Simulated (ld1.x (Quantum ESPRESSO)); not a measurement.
# How hard is this actinium (Ac) PAW potential?

* Element: actinium (Ac)
* Generator: ld1.x (Quantum ESPRESSO) 7.5
* Type: PAW
* Functional: PBE
* Relativity: scalar-relativistic
* Frozen core: [Xe] 4f14 5d10
* Valence charge: 11
* Reference configuration: 5f0 6s2 6p6 6d1 7s0 7p0 (charge +2)
* Partial waves: 6s (bound): rcut 2.45, rcutus 3.20 bohr; 7s (bound, empty): rcut 2.45, rcutus 3.20 bohr; 6p (bound): rcut 3.10, rcutus 3.70 bohr; 7p (bound, empty): rcut 3.10, rcutus 3.70 bohr; 6d (bound): rcut 3.15, rcutus 4.25 bohr; 6d channel at 1.4 Ry: rcut 3.15, rcutus 4.25 bohr; 5f (bound, empty): rcut 1.25, rcutus 1.65 bohr; 5f channel at -0.2 Ry: rcut 1.25, rcutus 1.65 bohr
* Local potential: all-electron potential smoothed inside 2.20 bohr (lloc = -1)
* Core correction: Bessel-smoothed model core inside 1.05 bohr
* Augmentation charge: BESSEL, radius 1.35 bohr

The pseudo-atom Hamiltonian at the reference potential is diagonalised in spherical Bessel functions j_l(qr) that vanish at 20 bohr, with q² up to the cutoff. All-electron valence levels (Ry): 6s -3.9010, 7s -1.0231, 6p -2.3878, 7p -0.7082, 6d -0.9819, 5f -0.8916.

Q: How do the lowest levels (Ry) of each channel move with the cutoff, and are there ghosts?

A:

```
cutoff (Ry)     s #1     s #2     s #3     p #1     p #2     d #1     d #2     f #1     f #2  Σ f·Δε (mRy)
          8  -3.9008  -1.0179  -0.4359  -2.3875  -0.7082  -0.9818  -0.3944  -0.3984  -0.2113           1.9
         10  -3.9009  -1.0225  -0.4368  -2.3877  -0.7082  -0.9818  -0.3947  -0.4117  -0.2181           0.5
         12  -3.9010  -1.0229  -0.4368  -2.3877  -0.7082  -0.9819  -0.3948  -0.4279  -0.2260           0.2
         15  -3.9010  -1.0229  -0.4371  -2.3877  -0.7082  -0.9819  -0.3948  -0.4653  -0.2422           0.1
        400  -3.9010  -1.0231  -0.4379  -2.3878  -0.7082  -0.9819  -0.3948  -0.8916  -0.3149           0.0
```

Result: no extra level below or beside the all-electron valence levels (s, p, d, f tested); 10 mRy is reached at 6 Ry and 1 mRy at 10 Ry.

The cutoffs count occupied waves only; the empty 5f level needs 45 Ry at the loose tolerance. Test run stopped at test 1 of 7 (negative rho).

Timing: the run behind this needed 2.4 s (wall time) on one thread (processor not recorded).
